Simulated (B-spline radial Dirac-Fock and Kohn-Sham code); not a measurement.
## Photoelectron lines of Cf⁴⁺ at 846 eV

System: californium as Cf⁴⁺, [Rn] 5f8.

Model: independent-particle photoionisation in a Dirac-Hartree-Slater potential with a Latter tail, all multipoles, thresholds from Dirac-Fock ΔSCF. Program: an atomic code on a B-spline grid. The asymmetry parameter β is from the dipole term alone. Kinetic energies are from the vacuum level. Open shells are spread statistically over j, without multiplet splitting.

The last column is dσ/dΩ = σ/(4π) · [1 + β P₂(cos θ)] at θ = 0° from the polarisation vector of linearly polarised light.

```
  subshell  electrons  binding (eV)  kinetic (eV)  σ (kb)     β  dσ/dΩ (kb/sr)
N6 (4f5/2)          6         594.3         251.7    1350  0.36            146
N7 (4f7/2)          8         578.4         267.6    1790  0.39            198
   O1 (5s)          2         477.3         368.7    22.9  1.03           3.71
O2 (5p1/2)          2         397.8         448.2    15.7  0.21           1.52
O3 (5p3/2)          4         314.3         531.7    83.6  0.62           10.8
O4 (5d3/2)          4         195.1         650.9    77.1  0.31           8.03
O5 (5d5/2)          6         182.5         663.5     124  0.79           17.7
O6 (5f5/2)       3.43         55.39         790.6    72.9  0.79           10.4
O7 (5f7/2)       4.57         53.57         792.4    94.3  0.83           13.8
   P1 (6s)          2         109.8         736.2    6.16  1.27           1.11
P2 (6p1/2)          2         82.91         763.1    3.78  0.63          0.489
P3 (6p3/2)          4         67.32         778.7    16.0  0.86           2.36
```

Branching ratios of the spin-orbit partners (statistical value in brackets): 4f 1.32 (1.33), 5p 5.32 (2.00), 5d 1.61 (1.50), 5f 1.29 (1.33), 6p 4.23 (2.00).

Values without a named source are computed, but for edge energies of neutral atoms, which are taken from tables.
